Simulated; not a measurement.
Q: Neutral oganesson, [Rn] 5f14 6d10 7s2 7p6. Method: non-relativistic Kohn-Sham, LDA (Slater exchange, Perdew-Wang correlation), spin-polarised, spherical densities, point nucleus; computed with a radial shooting solver on a logarithmic mesh with Libxc functionals. Every spin shell is full or empty, so the densities are truly spherical. Functionals are evaluated on that one density, not self-consistently. Rank these exchange functionals by their error against the exact value of the orbitals, and give that value: LDA, B88, PBEsol, revPBE, PW86, OPTX, WC, AM05, SOGGA, revTPSS, MS2, TASK, MVS.

A: Exact: -645.651 hartree. From best to worst, with 100 (|E| - |E exact|)/|E exact| (equal figures are ties): B88 +0.01, MVS -0.03, revPBE -0.30, PW86 -0.54, WC -0.56, MS2 -0.71, revTPSS -0.90, PBEsol -1.57, SOGGA -1.57, TASK -1.60, OPTX +2.29, AM05 -3.08, LDA -3.22.

Cost: the calculation behind this took 0.39 s on one thread (processor not recorded).
